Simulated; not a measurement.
The same substitution along the group B, Al, Ga, In.

Gas-phase electronic energies from the program, PBE0-D4/def2-TZVP geometries. CCSD(T)/CBS is the MP2 limit (def2-TZVPP, def2-QZVPP) plus CCSD(T) − MP2 in def2-TZVPP, frozen cores. This one scheme is used for every species. DFT in def2-TZVPP. B3LYP here is the variant with VWN-RPA as its local correlation; programs differ in this. Elements past krypton have def2 core potentials. For Ga, In, Sn outer-core shells are correlated without core-valence functions, which leaves a few kJ/mol of doubt a bond. Scalar relativity is left out up to krypton. Each species was taken in one conformer, which may not be the lowest.

| reaction | B3LYP-D4 (kJ/mol) | ωB97M-V (kJ/mol) | CCSD/CBS(def2) (kJ/mol) |
| --- | --- | --- | --- |
| `CB(O)O` + `[OH][SnH3]` → `C[O][SnH3]` + `OBO` | 86 | 93 | 93 |
| `[CH3][Al]([OH])[OH]` + `[OH][SnH3]` → `C[O][SnH3]` + `[OH][AlH][OH]` | 98 | 104 | 104 |
| `[CH3][Ga]([OH])[OH]` + `[OH][SnH3]` → `C[O][SnH3]` + `[OH][GaH][OH]` | 89 | 93 | 99 |
| `[CH3][In]([OH])[OH]` + `[OH][SnH3]` → `C[O][SnH3]` + `[OH][InH][OH]` | 79 | 83 | 89 |

Task: Give the CCSD(T)/CBS values in the same order. (Estimate.)

Result: the program gave: 93, 104, 100, 91 kJ/mol.

Largest T1 diagnostic: 0.017, for `[OH][InH][OH]`.

Wall-clock times of runs on species here (6 to 9 atoms): PBE0-D4/def2-TZVPP single point (10 runs), 0.45 to 4.9 s each; PBE0-D4/def2-TZVP vibrational analysis (9 runs), 11 s to 3.3 min each. They ran on 2 to 4 threads of various AMD EPYC, Arm Neoverse and Intel Xeon processors (where recorded). Some hosts were shared, and the program was a development build.
